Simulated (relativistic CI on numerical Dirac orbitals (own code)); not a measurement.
Sensitivity of the levels of Rg30+ to α and to the nuclear radius

Calculated at this level of theory: Dirac-Coulomb-Breit CI, KLI orbitals optimised for each configuration, derivatives by finite differences, unscaled Slater integrals, QED left out (own radial code, finite nucleus).

Configurations in the expansion (outside the closed core [Xe] 4f14 5d10): 5f.6s2, 5f3, 5f2.6s, 5f.6s.6p, 5f2.6p, 6s2.6p, 5f.6s.6d, 5f.6p2, 6p3. Double excitations out of closed p, d and f shells are left out; levels of such configurations are missing from the list, as are those of other unlisted configurations, and high levels can miss mixing partners.

With x = (α/α₀)² − 1 an excitation energy changes as ω = ω₀ + qx; K = 2q/ω₀ is the relative enhancement. Terms are leading LS components, so labels can repeat. The field-shift factor is F = δν/δ⟨r²⟩ for the transition from the lowest level.

Lowest level 5f3 4I°_9/2.

| Level | ω₀ (cm⁻¹) | q (cm⁻¹) | K | F (GHz/fm²) |
| --- | --- | --- | --- | --- |
| 5f3 2D°_3/2 | 29306.5 | -3343 | -0.228 | 8.28 |
| 5f3 4G°_5/2 | 47723.1 | -4919 | -0.206 | 50.7 |
| 5f3 4I°_11/2 | 56297.4 | 53590 | 1.9 | 35 |
| 5f3 2G°_9/2 | 72733.4 | 50270 | 1.38 | 36.7 |
| 5f3 2K°_13/2 | 81870.4 | 57470 | 1.4 | 41.5 |
| 5f3 4F°_5/2 | 82859.4 | 51800 | 1.25 | 39.5 |
| 5f3 4S°_3/2 | 83182.1 | 49760 | 1.2 | 43.1 |
| 5f3 2G°_7/2 | 84991.2 | 51740 | 1.22 | 39.7 |
| 5f3 4G°_7/2 | 97142.8 | 53660 | 1.1 | 51.7 |
| 5f3 2K°_15/2 | 97147.2 | 57190 | 1.18 | 41.1 |
| 5f2.6s 4H_7/2 | 102582.3 | -1.525e+06 | -29.7 | 10400 |
| 5f3 4D°_1/2 | 107217.4 | 51770 | 0.966 | 40.6 |
| 5f3 4D°_5/2 | 107353.8 | 46650 | 0.869 | 51.1 |
| 5f3 4D°_3/2 | 107658.5 | 49830 | 0.926 | 42.4 |
| 5f3 2I°_11/2 | 108840.4 | 51300 | 0.943 | 45.9 |
| 5f2.6s 4H_9/2 | 112398.9 | -1.518e+06 | -27 | 10400 |
| 5f3 2H°_9/2 | 117139.4 | 62330 | 1.06 | 47.5 |
| 5f2.6s 4F_3/2 | 121035.4 | -1.523e+06 | -25.2 | 10400 |
| 5f3 4I°_13/2 | 127045.6 | 100200 | 1.58 | 70.2 |
| 5f2.6s 4F_5/2 | 128544.7 | -1.518e+06 | -23.6 | 10400 |
| 5f3 2H°_9/2 | 141384.6 | 103000 | 1.46 | 73.2 |
| 5f3 4F°_7/2 | 144645.5 | 102400 | 1.42 | 78.8 |
| 5f3 4I°_15/2 | 145345.5 | 106700 | 1.47 | 74 |

At this charge transitions that keep the count of f electrons are usually good to a few per cent. Terms inside the open d or f shell come out 10 to 20 % too wide with unscaled integrals. Levels that differ in their count of f electrons can be misplaced by several ten thousand cm⁻¹, since the correlation energy of f electrons is missing or only estimated; rates across such gaps can be off by orders of magnitude.
